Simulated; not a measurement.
Harmonic frequencies (cm⁻¹) at PBE0-D4/def2-TZVP from the program: 128, 130, 252, 303, 303, 371, 371, 380, 774, 813, 813, 832, 947, 1024, 1025, 3935, 3935, 3937.

Each molecule was computed in one conformer, which needn't be the lowest.

(1) Which molecule is it?
A. `C[SiH](Cl)[GeH3]`
B. `N[SiH](N)N`
C. `O[Si](O)(O)F`
D. `C[Si](Cl)(Cl)I`

Results:

(1) C.

Wall times of runs on species here: PBE0-D4/def2-TZVP vibrational analysis (4 runs), 89 s to 2.2 min each. They ran on 2 to 4 threads of various Arm Neoverse and Intel Xeon processors (where recorded). Some shared hosts; development build.
